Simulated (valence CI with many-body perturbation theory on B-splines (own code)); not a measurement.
Results of a calculation; reference values are marked as such.
**Sensitivity of CI+MBPT for Lv11+**

Level of theory: configuration interaction combined with many-body perturbation theory (CI+MBPT): five valence electrons over a frozen Dirac-Fock core [Rn] 5f14, radial functions for each j: 6 s, 6 p, 5 d, 5 f, 1 g, with the one-electron correlation potential Σ1, the two-electron term Σ2, the three-electron term Σ3, Breit, model QED; selected CI, second order for the rest, scaled by the run's own slope (own B-spline code, finite nucleus).

No measured levels were compared; by estimate terms of the open shell hold to 2 to 4 % of their energy, and close levels can change places. Among the levels kept, up to 300 cm⁻¹ of a level comes from second order outside the variational space, and about a tenth of that is noise between levels of different J, which matters for small intervals. Only levels of the ground parity were solved; by the run's estimate the other parity begins above the list, which can be wrong where configurations are misplaced. The start configuration was taken from a lighter ion of the sequence.

The reference run has the lowest level (6d3/2^4 6d5/2) J=5/2 and an ionisation energy of 179.257 eV. Its largest variational space holds 9999 state functions.

Levels are named by their leading jj configuration (3d3/2^4 stands for four electrons in 3d with j = 3/2), which in mixed levels can hold well under half, so a name can repeat and another be missing. Letters in brackets count levels of one name in rising energy.

Changed runs:
A. size limit of the variational space 10000 → 1500; second order for the rest on → off
B. scale of Σ1 1 → 0; factor on the speed of light 1 → 10; QED terms on → off
C. hole-hole ladder in Σ2 on → off
D. correlating orbitals by l 3 3 3 3 1 → 0 0 0 0 0 (bad on purpose)

Excitation energies of the reference run in cm⁻¹, and shifts in cm⁻¹:

```tsv
Level	Reference	A	C	D
(6d3/2^3 6d5/2^2) J=5/2 [a]	42266	-161	-426	-583
(6d3/2^3 6d5/2^2) J=7/2 [a]	55991	+253	-294	+610
(6d3/2^3 6d5/2^2) J=3/2 [a]	57250	-219	+284	+459
(6d3/2^3 6d5/2^2) J=11/2	59965	-206	-659	+788
(6d3/2^3 6d5/2^2) J=9/2	63689	+499	-374	+1107
(6d3/2^3 6d5/2^2) J=5/2 [b]	65690	+299	+179	+1153
(6d3/2^3 6d5/2^2) J=1/2	67769	-791	+417	+941
(6d3/2^3 6d5/2^2) J=7/2 [b]	72106	+532	+165	+1686
(6d3/2^3 6d5/2^2) J=3/2 [b]	87310	-19	+1334	+2030
(6d3/2^2 6d5/2^3) J=5/2 [a]	98146	-138	-191	-180
(6d3/2^2 6d5/2^3) J=7/2 [a]	106944	-70	-373	+441
(6d3/2^2 6d5/2^3) J=11/2	110094	+134	-842	+649
Ionisation energy (eV)	179.257	-0.268	-0.095	-0.153
```

Run B ends with another lowest level, (6d3/2^2 6d5/2^3) J=5/2, and an ionisation energy of 187.507 eV.

Time and hardware: 5 timed runs behind this needed 57 s to 2.5 min of wall time each (median 1.9 min), on one thread of Intel Xeon Platinum 8488C (Sapphire Rapids). The hosts were shared with other jobs, which can slow a run.
